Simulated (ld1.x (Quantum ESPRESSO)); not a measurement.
**Pseudopotential generation for vanadium: ultrasoft, BLYP, scalar-relativistic.**

ld1.x (Quantum ESPRESSO) 7.5 was run on this input:

```
&input
   title='V', zed=23., rel=1, dft='BLYP', iswitch=3,
   config='[Ar] 3d3 4s1 4p1',
   nld=3, rlderiv=3.15, eminld=-5.0, emaxld=5.0, deld=0.02
 /
 &inputp
   pseudotype=3, tm=.true., lloc=-2, rcloc=2.30,
   nlcc=.true., new_core_ps=.true., rcore=0.90,
   which_augfun='PSQ', rmatch_augfun=1.55,
   file_pseudopw='V.UPF', file_wfcaegen='ae.wfc', file_wfcncgen='nc.wfc', file_beta='beta', file_chi='chi', file_wfcusgen='us.wfc'
 /
6
4S  1  0   1.00   0.00  2.35  2.90  0.0
4S  1  0   0.00   1.50  2.35  2.90  0.0
3P  2  1   6.00   0.00  1.40  1.50  0.0
4P  3  1   1.00   0.00  1.40  1.50  0.0
3D  3  2   3.00   0.00  1.45  2.00  0.0
3D  3  2   0.00   0.70  1.45  2.00  0.0
 &test
   configts(1)='3p6 3d3 4s1 4p1'
 /
```

Command:

```bash
ld1.x < V.in > V.out
```

Output (shortened: banner, matrices, multipoles, cross overlaps and the repeated all-electron block are left out):

```
[... start of the log left out ...]
     s(2S/2S) =  1.000000  <r> =   0.3083  <r2> =    0.1124  r(max) =   0.2565
     s(2P/2P) =  1.000000  <r> =   0.2741  <r2> =    0.0926  r(max) =   0.2074
     s(3S/3S) =  1.000000  <r> =   0.9486  <r2> =    1.0389  r(max) =   0.8204
     s(3P/3P) =  1.000000  <r> =   1.0167  <r2> =    1.2195  r(max) =   0.8411
     s(3D/3D) =  1.000000  <r> =   1.4200  <r2> =    2.7043  r(max) =   0.8843
     s(4S/4S) =  1.000000  <r> =   3.2487  <r2> =   12.2001  r(max) =   2.6899
     s(4P/4P) =  1.000000  <r> =   4.5121  <r2> =   24.1058  r(max) =   3.5413

     ------------------------ End of All-electron run ------------------------

     --------------------- Generating US pseudopotential ---------------------

      Generating local potential from pseudized AE potential:
      Matching radius rcloc =   2.3000
      Enforcing V''(0)=0 (lloc=-2)

      Local pseudo, rcloc= 2.315 Estimated cut-off energy=     5.91 Ry

      Computing core charge for nlcc:

       r > 0.91 : true rho core
      Core charge pseudized with two Bessel functions
      Integrated core pseudo-charge :   2.73
      Wfc-us  4S rcutus= 2.899  Estimated cut-off energy=     5.42 Ry
      Wfc-us  4S rcutus= 2.899  Estimated cut-off energy=    10.37 Ry
      Wfc-us  3P rcutus= 1.514  Estimated cut-off energy=    36.18 Ry
      Wfc-us  4P rcutus= 1.514  Estimated cut-off energy=    65.24 Ry
      Wfc-us  3D rcutus= 1.993  Estimated cut-off energy=    29.25 Ry
      Wfc-us  3D rcutus= 1.993  Estimated cut-off energy=    51.07 Ry

 %%%%%%%%%%%%%%%%%%%%%%%%%%%%%%%%%%%%%%%%%%%%%%%%%%%%%%%%%%%%%%%%%%%%%%%%%%%%%%
     Error in routine find_q (1):
     problem finding q
 %%%%%%%%%%%%%%%%%%%%%%%%%%%%%%%%%%%%%%%%%%%%%%%%%%%%%%%%%%%%%%%%%%%%%%%%%%%%%%

     stopping ...
```

The run stopped because no Bessel wave vectors were found that match the logarithmic derivative at the chosen radius.

The run took about 0.13 s on one core of a shared server CPU.
